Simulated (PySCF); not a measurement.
Ground-state electric properties of a mixed set of molecules.

All values: PBE0/def2-SVPD (PySCF) at GFN2-xTB geometries, gas phase, one conformer each. Core orbitals are frozen in the response; Δα² is half the sum of the squared differences of the principal polarisabilities.

(1) Rank by mean static polarisability, highest first.
A. `C/C(CC(F)F)=N\C=O`
B. `C#C/C=C\SC`
C. `CC(C)=CCCN`
D. `CC(C)O[SiH2]N=C`
E. `CCC[C@H](C)SC`

(2) Rank by HOMO–LUMO gap, lowest first.
A. `C=N[SiH2]OC(C)C`
B. `C=C(C)[C@H](C)NC`
C. `C#C/C=C\SC`
D. `CC(C)=CCCN`
E. `C/C(CC(F)F)=N\C=O`
F. `CCC[C@H](C)SC`

(3) Rank by polarisability anisotropy Δα, lowest first.
A. `[CH:1]#[C:2]/[CH:3]=[CH:4]\[S:5][CH3:6]` with C3–C4–S5–C6 0°
B. `[CH3:1][C:2]([CH3:3])=[CH:4][CH2:5][CH2:6][NH2:7]` with C2–C4–C5–C6 102°, C4–C5–C6–N7 -177°, C5–C6–N7–H -63° and 178°
C. `[CH2:1]=[N:2][SiH2:3][O:4][CH:5]([CH3:6])[CH3:7]` with C1–N2–Si3–O4 128°, N2–Si3–O4–C5 62°, Si3–O4–C5–C6 -84°
D. `[CH2:1]=[C:2]([CH3:3])[C@H:4]([CH3:5])[NH:6][CH3:7]` with C1–C2–C4–C5 -112°, C2–C4–N6–C7 -71°
E. `[CH3:1][CH2:2][CH2:3][C@H:4]([CH3:5])[S:6][CH3:7]` with C1–C2–C3–C4 178°, C2–C3–C4–C5 -177°, C3–C4–S6–C7 61°

Results:

(1) E (14.08 Å³), D (12.86 Å³), C (12.61 Å³), B (12.27 Å³), A (11.04 Å³).

(2) C (5.24 eV), A (6.09 eV), E (6.35 eV), F (6.65 eV), B (7.02 eV), D (7.29 eV).

(3) D (1.81 Å³), E (2.21 Å³), C (4.49 Å³), B (5.27 Å³), A (7.76 Å³).

All values together:

| SMILES | formula | μ (D) | HOMO (eV) | LUMO (eV) | α (Å³) | Δα (Å³) | electrons | α per electron (Å³) |
| --- | --- | --- | --- | --- | --- | --- | --- | --- |
| CCC[C@H](C)SC | C6H14S | 1.64 | -6.18 | 0.47 | 14.08 | 2.21 | 66 | 0.213 |
| C/C(CC(F)F)=N\C=O | C5H7F2NO | 3.80 | -7.64 | -1.29 | 11.04 | 4.39 | 70 | 0.158 |
| CC(C)=CCCN | C6H13N | 0.98 | -6.63 | 0.66 | 12.61 | 5.27 | 56 | 0.225 |
| C=C(C)[C@H](C)NC | C6H13N | 0.94 | -6.54 | 0.48 | 12.27 | 1.81 | 56 | 0.219 |
| C#C/C=C\SC | C5H6S | 0.78 | -6.15 | -0.91 | 12.27 | 7.76 | 52 | 0.236 |
| C=N[SiH2]OC(C)C | C4H11NOSi | 1.02 | -7.04 | -0.95 | 12.86 | 4.49 | 64 | 0.201 |

Conformers: `[CH3:1][CH2:2][CH2:3][C@H:4]([CH3:5])[S:6][CH3:7]` with C1–C2–C3–C4 178°, C2–C3–C4–C5 -177°, C3–C4–S6–C7 61°; `[CH3:1]/[C:2]([CH2:3][CH:4]([F:5])[F:6])=[N:7]\[CH:8]=[O:9]` with C1–C2–C3–C4 90°, C2–C3–C4–F5 174°, C2–N7–C8–O9 -82°; `[CH3:1][C:2]([CH3:3])=[CH:4][CH2:5][CH2:6][NH2:7]` with C2–C4–C5–C6 102°, C4–C5–C6–N7 -177°, C5–C6–N7–H -63° and 178°; `[CH2:1]=[C:2]([CH3:3])[C@H:4]([CH3:5])[NH:6][CH3:7]` with C1–C2–C4–C5 -112°, C2–C4–N6–C7 -71°; `[CH:1]#[C:2]/[CH:3]=[CH:4]\[S:5][CH3:6]` with C3–C4–S5–C6 0°; `[CH2:1]=[N:2][SiH2:3][O:4][CH:5]([CH3:6])[CH3:7]` with C1–N2–Si3–O4 128°, N2–Si3–O4–C5 62°, Si3–O4–C5–C6 -84°.

Q: How closely does the mean polarisability follow the number of electrons in this set?

A: The correlation coefficient is -0.04; α per electron runs from 0.158 to 0.236 Å³.

Run times: 6 timed runs behind this (TDDFT PBE0/def2-SVPD; inputs of 12 to 21 atoms) took 13 to 99 s of wall time each (median 47 s), on one thread of various Arm Neoverse processors. The hosts were shared, so the times are rough.
